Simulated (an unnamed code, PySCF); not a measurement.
B3LYP/LANL2DZ with its ECPs against CCSD(T) for RbI. Each level is taken at its own relaxed geometries (PySCF for B3LYP/LANL2DZ with its ECPs; the unnamed code for the rest; where no basis is named, def2-TZVP with def2 ECPs; correlated levels with the program's default frozen cores; DFT functionals carry a dispersion term only where D3 is named; B3LYP without a tag has the VWN-RPA local term).

The structure compared is the lowest at CCSD(T) among those that both levels reach and that pass the checks made (modes over 15 cm⁻¹, clear bonding, no singlet with degenerate open orbitals and, where defined, T1 under 0.022 for singlets or 0.03 for open shells and <S²> within 0.1 of the pure value). Its geometry at B3LYP/LANL2DZ with its ECPs:

```xyz
2

Rb    -1.1251    -0.8206    -0.9681
I      1.1253     0.8206     0.9681
```
Charge 0, spin multiplicity 1.

```csv
quantity,B3LYP/LANL2DZ with its ECPs,r2SCANh,CAM-B3LYP,MP2,CCSD(T)
mean I–Rb bond of the singlet (Å),3.392,3.247,3.244,3.247,…
highest mode of the singlet (cm⁻¹),121,133,133,134,…
```

Task: Estimate the withheld CCSD(T) values from the levels shown.

Result: 
- mean I–Rb bond of the singlet (Å), CCSD(T): 3.259
- highest mode of the singlet (cm⁻¹), CCSD(T): 133

B3LYP/LANL2DZ with its ECPs − CCSD(T): mean I–Rb bond of the singlet (Å) +0.133; highest mode of the singlet (cm⁻¹) -12.

Singlets are restricted at B3LYP/LANL2DZ with its ECPs, MP2, CCSD(T). Singlets are unrestricted at r2SCANh, CAM-B3LYP. CCSD(T) started from a stationary point reached with r2SCANh/def2-TZVP with def2 ECPs; MP2 started from a stationary point reached with r2SCANh/def2-TZVP with def2 ECPs. Multiplicity 3 is left out (a mode under 15 cm⁻¹ at CCSD(T)). Multiplicity 5 is left out (unconverged or unlike at the two levels, or too high above the lowest end found). 

CCSD(T) is a level with limits of its own, so these are differences from it and not errors. Differences are taken before rounding.
Spin–orbit coupling is left out, which matters for heavy atoms.
CCSD(T): Frozen orbitals beyond the core potentials: 4.
Bonds are judged by distance (1.2 times the sum of covalent radii, 1.32 for bridging hydrogen, 1.5 where pieces are held stiffly; atoms across a flat four-ring of two O, N, S or halogen bridges, and doubly bridged s-block atoms, are not joined).
